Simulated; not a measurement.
Neutral chromium, configuration [Ar] 3d5 4s1. Calculated with a radial shooting solver on a logarithmic mesh with Libxc functionals: non-relativistic Kohn-Sham, LDA (Slater exchange, Perdew-Wang correlation), spin-unpolarised, spherical densities, point nucleus.

Local quantities along the radius. ELF = 1/(1 + alpha^2) is the electron localisation function; alpha = (tau - tau_W)/tau_unif compares the Pauli kinetic energy density with that of the uniform gas.

| r (bohr) | ELF | alpha |
|---|---|---|
| 0.002896 | 1.000 | 0.01457 |
| 0.004053 | 1.000 | 0.01570 |
| 0.005626 | 1.000 | 0.01738 |
| 0.007872 | 1.000 | 0.02011 |
| 0.01093 | 0.999 | 0.02454 |
| 0.01529 | 0.999 | 0.03264 |
| 0.02123 | 0.998 | 0.04816 |
| 0.02947 | 0.993 | 0.08251 |
| 0.04124 | 0.970 | 0.1749 |
| 0.05725 | 0.833 | 0.4472 |
| 0.08011 | 0.417 | 1.183 |
| 0.1112 | 0.284 | 1.588 |
| 0.1556 | 0.590 | 0.8339 |
| 0.216 | 0.821 | 0.4677 |
| 0.2999 | 0.752 | 0.5744 |
| 0.4196 | 0.202 | 1.989 |
| 0.5825 | 0.336 | 1.405 |
| 0.8151 | 0.775 | 0.5390 |
| 1.132 | 0.717 | 0.6287 |
| 1.583 | 0.337 | 1.403 |
| 2.198 | 0.131 | 2.578 |
| 3.051 | 0.175 | 2.174 |
| 4.27 | 0.215 | 1.909 |
| 5.928 | 0.106 | 2.897 |
| 8.295 | 0.011 | 9.465 |
| 11.51 | 0.000 | 76.06 |

On this mesh the ELF has minima near r = 0.11, 0.50, 2.2 bohr, which separate the shells, and maxima near 0.26 (0.83), 0.96 (0.79), 4.3 (0.22).

Time and hardware: the calculation behind this took 0.13 s (wall time) on one thread of Arm Neoverse N1. The host was shared, so the time is rough.
